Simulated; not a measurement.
CH6BF2N, singlet: at the end structure of a reaction step.

Input (in.yaml):

```yaml
crystal:
  periodic: [false, false, false]
  atoms:
    - {symbol: B, position_ang: [-0.850585, 1.015213, 0.299727]}
    - {symbol: N, position_ang: [0.535152, 0.237478, -0.174637]}
    - {symbol: C, position_ang: [0.448820, -1.227430, -0.114114]}
    - {symbol: F, position_ang: [-1.795498, 0.590027, -0.614741]}
    - {symbol: F, position_ang: [-0.524965, 2.350664, 0.154839]}
    - {symbol: H, position_ang: [1.293026, 0.583941, 0.406356]}
    - {symbol: H, position_ang: [-1.059780, 0.663251, 1.445115]}
    - {symbol: H, position_ang: [0.724209, 0.549971, -1.124813]}
    - {symbol: H, position_ang: [-0.374004, -1.546860, -0.750387]}
    - {symbol: H, position_ang: [0.226393, -1.517747, 0.911623]}
    - {symbol: H, position_ang: [1.377032, -1.698409, -0.439069]}
basis:
  gaussian: {orbitals: def2-TZVPP}
hamiltonian: {xc: {name: PBE-QIDH}}
```

Command:

```bash
dft run in.yaml --threads 4 --pin off --events-out ev --progress --plain --max-ram 9574MiB
```

What the program printed:

```
Functional definition: PBE-QIDH
  name "PBE-QIDH"
  cite "Brémond, Sancho-García, Pérez-Jiménez & Adamo, J. Chem. Phys. 141, 031101 (2014) doi:10.1063/1.4890314"
  cite "Perdew, Burke & Ernzerhof, Phys. Rev. Lett. 77, 3865 (1996) doi:10.1103/PhysRevLett.77.3865"
  parameter a = 3^(-1/3)
  parameter c = 1/3
  exchange = (1 - a)*pbe_x + a*exact_x
  correlation = (1 - c)*pbe_c + c*(mp2_os + mp2_ss)
1442 factors; integrals over basis functions are off by at most 1.3e-3 eV
mean field evaluation 1: about -8718.3077 eV, gradient 4.5e1 eV
mean field evaluation 2: about -8718.4210 eV, gradient 4.5e1 eV
mean field evaluation 4: about -8722.0203 eV, gradient 3.0e0 eV
mean field evaluation 8: about -8722.0488 eV, gradient 2.4e-1 eV
mean field evaluation 16: about -8722.0489 eV, gradient 1.1e-4 eV
mean field -8722.04891828 eV, -320.5293857296 hartree, gradient 3.1e-6 eV, S^2 0.000000; 0 other end points of the search recorded, 0 dependent functions left out
5 core orbitals not correlated: weight in the atoms' cores, before any rotation towards them, 1.000 or more for the frozen orbitals, at most 0.000 for the correlated occupied ones
reference -8722.04893025 eV, -320.5293861695 hartree; 16, 16 occupied and 218, 218 virtual orbitals, 1442 factors
second order -30.62899149 eV of doubles, -0.00000000 eV of singles
Total energy: -8732.25859408 eV, -320.9045843950 hartree
```

The lines “mean field evaluation” count trial sets of orbitals through the whole run, from several starts and some on an approximate energy, so they need not fall steadily or lie above the final value.

Time: 4.2 s of wall clock on 4 CPU threads of an Arm Neoverse V1; the host was shared. Peak host memory: 0.6 GiB.
